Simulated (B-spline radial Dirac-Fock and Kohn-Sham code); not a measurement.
**Auger decay of the N7 hole in Lv**

System: neutral livermorium, configuration [Rn] 5f14 6d10 7s2 7p4 (predicted ground configuration).

Input file task.json (cfg lists n, l and occupation; rrms is the nuclear radius in fm):

```json
{"items": [{
  "Z": 116,
  "q": 0,
  "cfg": [[1, 0, 2], [2, 0, 2], [2, 1, 6], [3, 0, 2], [3, 1, 6], [3, 2, 10], [4, 0, 2], [4, 1, 6], [4, 2, 10], [4, 3, 14], [5, 0, 2], [5, 1, 6], [5, 2, 10], [5, 3, 14], [6, 0, 2], [6, 1, 6], [6, 2, 10], [7, 0, 2], [7, 1, 4]],
  "A": 293,
  "rrms": 6.1226,
  "do": ["binding", "quiet", "decay"],
  "holes": ["K", "L1", "L2", "L3", "M1", "M2", "M3", "M4", "M5", "N1", "N2", "N3", "N4", "N5", "N6", "N7"]
}]}
```

Run with: `python xray_run.py task.json out`

The computed values come from a radial finite-basis atomic code: a relativistic independent-particle model: LDA orbitals of the hole state, radiative multipoles to third order, Auger rates from the Coulomb interaction with a continuum orbital, Dirac-Fock energies. Kinetic energies are configuration averages from the vacuum level; the two-hole energies are estimated from single-hole states.

| transition | kinetic energy (eV) | width (meV) | share (%) |
| --- | --- | --- | --- |
| N7-O3O3 | 3.84 | 12.6 | 0.7 |
| N7-O1P2 | 36.63 | 6.45 | 0.4 |
| N7-O1O6 | 50.59 | 81.4 | 4.6 |
| N7-O1O7 | 59.32 | 167 | 9.4 |
| N7-O2O7 | 182.2 | 109 | 6.2 |
| N7-O3O4 | 185.8 | 35.7 | 2.0 |
| N7-O3O5 | 226.1 | 60.4 | 3.4 |
| N7-O4O5 | 405.4 | 15.2 | 0.9 |
| N7-O5O5 | 444.2 | 11.8 | 0.7 |
| N7-O3O6 | 445.7 | 23.7 | 1.3 |
| N7-O3O7 | 454.9 | 180 | 10.2 |
| N7-O4O7 | 635.7 | 164 | 9.3 |
| N7-O5O6 | 665.5 | 11.2 | 0.6 |
| N7-O5O7 | 675.8 | 209 | 11.8 |
| N7-O7P1 | 830.9 | 25.4 | 1.4 |
| N7-O7P2 | 879.7 | 24.7 | 1.4 |
| N7-O6O7 | 895.5 | 233 | 13.2 |
| N7-O7O7 | 904.6 | 242 | 13.7 |
| N7-O7P3 | – | 33.8 | 1.9 |
| N7-O7P4 | 1007.6 | 25.1 | 1.4 |
| N7-O7P5 | 1013.7 | 30.8 | 1.7 |

A dash stands for an energy that rests on an unreliable hole state.

The listed channels hold 96 % of the non-radiative rate. Summed by principal shells, of 1.77 eV in all: NOO 88.5 %, NOP 10.8 %, NOQ 0.6 %.
